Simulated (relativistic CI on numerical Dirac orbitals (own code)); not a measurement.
# What each ingredient does to the levels of Cm LII

Base calculation: Dirac-Coulomb-Breit CI, KLI orbitals optimised for each configuration, model QED, unscaled Slater integrals.

Configurations in the expansion (outside the closed core [Ar] 3d10): 4s²4p⁶4d⁹, 4s²4p⁶4d⁸4f, 4s²4p⁵4d¹⁰, 4s²4p⁵4d⁹4f, 4s4p⁶4d¹⁰, 4s4p⁶4d⁹4f, 4s²4p⁶4d⁸5s, 4s²4p⁶4d⁷4f5s, 4s²4p⁶4d⁸5p, 4s²4p⁶4d⁸5d, 4s²4p⁵4d⁹5s. Double excitations out of closed p, d and f shells are left out; levels of such configurations are missing from the list, as are those of other unlisted configurations, and high levels can miss mixing partners.

Variants: (1) valence Slater integrals scaled by 0.9; (2) QED terms removed. Shifts of the energy above 4s²4p⁶4d⁹ ²D5/2, in eV, for the lowest level and the first level of each name with at least 55 % of one term (blank where a level changes its place among those of its configuration and J or its character, or is not in the variant):

```
              Level     Base    Δ(1)    Δ(2)
    4s²4p⁶4d⁹ ²D5/2    0.000   0.000   0.000
    4s²4p⁶4d⁹ ²D3/2   68.632  -0.064  -0.147
4s²4p⁶4d⁸4f ⁴I°15/2  320.924  +0.747  +0.086
4s²4p⁶4d⁸4f ⁴H°13/2  324.217  +0.469  +0.086
 4s²4p⁶4d⁸4f ⁴F°3/2  363.525  +1.387  +0.009
4s²4p⁶4d⁸4f ⁴I°11/2  370.644  +0.596  +0.008
4s²4p⁶4d⁸4f ²K°13/2  374.026  +0.248  +0.007
4s²4p⁶4d⁸4f ²I°11/2  386.497  -0.955  +0.006
4s²4p⁶4d⁸4f ⁴I°13/2  389.660  +0.666  -0.059
4s²4p⁶4d⁸4f ²K°15/2  393.453  +0.257  -0.059
```

At this charge energies of transitions that change n are usually good to better than 1 %, and those within a shell (Δn = 0) to a few per cent.

Ionisation energy from the two ground configurations alone: base 3049.06 eV. The NIST ASD value (theoretical) is 3050 eV.

LS names give the leading component of a level, which can be under half, so a name can repeat, a term be missing and a line seem to break the LS rules.

Cost: 3 timed runs behind this took 0.52 to 0.69 s of wall time each, on one thread of Arm Neoverse V2. The hosts were shared with other jobs, which can slow a run.
